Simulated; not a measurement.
Reactions of C₃H₈FGaO (`CC[O][Ga]([CH3])[F]`).

Computed with an electronic-structure code on PBE0-D4/def2-TZVP structures; ΔE is electronic, products minus reactants. CCSD(T)/CBS is the MP2 limit (def2-TZVPP, def2-QZVPP) plus CCSD(T) − MP2 in def2-TZVPP, frozen cores. This one scheme is used for every species, atoms too. Functionals use def2-TZVPP. No spin–orbit coupling; open shells (•) take unrestricted orbitals. Spin–orbit coupling would lower the free atoms: a little for C, F, O; clearly for Ga. Elements past krypton have def2 core potentials. Bonds to Br, Ga, I are less sure, by a few kJ/mol each and by 10 to 20 or more in all where they break to atoms, as the def2 sets lack core-valence functions. Scalar relativity is left out up to krypton. One conformer a species, not always the lowest.

| reaction | CCSD(T)/CBS(def2) (kJ/mol) |
| --- | --- |
| `CC[O][Ga]([CH3])[F]` + `CCI` → `[CH3][Ga]([F])[I]` + diethyl ether | ? |
| `CC[O][Ga]([CH3])[F]` + `[SiH3]B(Cl)Cl` → `[CH3][Ga]([F])[SiH3]` + `CCOB(Cl)Cl` | -104 |
| `CC[O][Ga]([CH3])[F]` + H–F → `[CH3][Ga]([F])[F]` + ethanol | -20 |
| `CC[O][Ga]([CH3])[F]` + `C=O` → `[CH3][GaH][F]` + `CCOC=O` | 20 |
| `CC[O][Ga]([CH3])[F]` + HCl → `CC[O][Ga]([F])[Cl]` + CH₄ | -101 |
| `CC[O][Ga]([CH3])[F]` + `CCCOC` → `C[O][Ga]([CH3])[F]` + `CCCOCC` | ? |
| `CC[O][Ga]([CH3])[F]` + SiH₄ → `[CH3][Ga]([F])[SiH3]` + ethanol | 51 |
| `CC[O][Ga]([CH3])[F]` → 3 C• + F• + Ga• + 8 H• + O• | 5312 |
| `CC[O][Ga]([CH3])[F]` + HBr → `CBr` + `C[O][Ga]([CH3])[F]` | ? |
| `CC[O][Ga]([CH3])[F]` + H₂ → `C[O][Ga]([CH3])[F]` + CH₄ | -44 |

Question: Fill in the missing values. (An estimate is asked.)

Answer: Computed: `CC[O][Ga]([CH3])[F]` + `CCI` → `[CH3][Ga]([F])[I]` + diethyl ether: -33.2 kJ/mol; `CC[O][Ga]([CH3])[F]` + `CCCOC` → `C[O][Ga]([CH3])[F]` + `CCCOCC`: +15.1 kJ/mol; `CC[O][Ga]([CH3])[F]` + HBr → `CBr` + `C[O][Ga]([CH3])[F]`: +39.1 kJ/mol.

Largest T1 diagnostic: 0.015, for `C=O`.

Wall-clock times of runs on species here (2 to 18 atoms): PBE0-D4/def2-TZVPP single point (23 runs), 0.05 to 39 s each on 2 to 4 threads, plus one NVIDIA H100 GPU for 3 of the runs; PBE0-D4/def2-TZVP vibrational analysis (19 runs), 0.15 s to 3.6 min each on 2 to 4 threads, plus one NVIDIA H100 GPU for 2 of the runs. They ran on various AMD EPYC, Arm Neoverse and Intel Xeon processors (where recorded). Some hosts and some GPUs were shared, so the times are rough. The program was a development build.
